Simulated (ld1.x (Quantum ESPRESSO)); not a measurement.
## Scattering properties, TM potential for Ra (Z = 88)

```json
{
  "Element": "Ra",
  "Generator": "ld1.x (Quantum ESPRESSO) 7.5",
  "Type": "norm-conserving Troullier–Martins (Kleinman–Bylander form)",
  "Functional": "LDA (PZ)",
  "Relativity": "scalar-relativistic",
  "Frozen core": "[Xe] 4f14 5d10",
  "Valence charge": "10",
  "Reference configuration": "6s2 6p6 6d0 7s2 7p0",
  "Partial waves": "6s (bound): rc 2.15 bohr; 6p (bound): rc 3.50 bohr; 6d (bound, empty): rc 4.00 bohr",
  "Local potential": "the d channel",
  "Core correction": "a·sin(br)/r model core, default radius (core density twice the valence density)"
}
```

Occupied shells without a wave of their own: 7s. They enter only through the test configuration that unscreens the potential, and ld1.x also counts them in the model core charge.

The phase is arctan(r·u′/u) with u = r·R(r), unwrapped; energies in Ry, scanned from -5 to 5 Ry. A pole is an energy at which the radial function vanishes at the test radius. The pseudo phase is shifted by a multiple of π to meet the all-electron one at the reference energy, and phase errors are pseudo minus all-electron; the curves can meet again beyond the range given. Levels narrower than the energy grid can be missing from the lists of poles. n/a: not evaluated, since a narrow level or a reset projector energy made the automatic matching unsafe.

**Question.** For each channel, where are the poles, and over which energies does the pseudopotential scatter like the atom?

**Answer.**

```csv
channel,radius (bohr),reference energy (Ry),"poles, all-electron","poles, pseudo",unbroken range about the reference energy with phases within 0.05 rad,phase error 1 Ry above the reference energy (rad)
s,4.33,-2.59,"0.58, 4.11","0.28, 2.15",n/a,n/a
p,4.33,-1.23,"-1.19, 1.43","-1.19, 1.29, 4.53",below 0.0,-0.014
d,4.33,-0.11,"0.27, 2.88","0.27, 2.72",below 1.1,-0.015
```

The potential misses its own reference levels by up to 0.5 eV. ld1.x takes every shell without a wave as core, so the model core holds the 7s electrons as well and exchange and correlation see them twice. This cancels in the reference configuration, but the file is broken for other ones, and its errors say nothing about a proper core correction.

Phases in the d channel:

```tsv
E (Ry)	all-electron	pseudo
-5.00	1.466	1.466
-4.74	1.463	1.463
-4.48	1.460	1.460
-4.22	1.457	1.457
-3.96	1.453	1.453
-3.70	1.448	1.448
-3.44	1.444	1.444
-3.18	1.438	1.438
-2.92	1.432	1.432
-2.66	1.425	1.425
-2.40	1.417	1.417
-2.14	1.407	1.407
-1.88	1.395	1.395
-1.62	1.379	1.379
-1.36	1.359	1.359
-1.10	1.329	1.329
-0.84	1.282	1.282
-0.58	1.187	1.187
-0.32	0.870	0.869
-0.06	-0.956	-0.956
0.20	-1.521	-1.522
0.46	-1.672	-1.674
0.72	-1.786	-1.793
0.98	-1.958	-1.981
1.24	-2.457	-2.598
1.50	-3.851	-4.011
1.76	-4.378	-4.430
2.02	-4.538	-4.568
2.28	-4.617	-4.639
2.54	-4.666	-4.686
2.80	-4.703	-4.724
3.06	-4.734	-4.759
3.32	-4.764	-4.796
3.58	-4.797	-4.846
3.84	-4.839	-4.926
4.10	-4.904	-5.117
4.36	-5.032	-6.032
4.62	-5.448	-7.363
4.88	-6.952	-7.623
```

Run time: the run behind this took 2.1 s on one thread (processor not recorded).
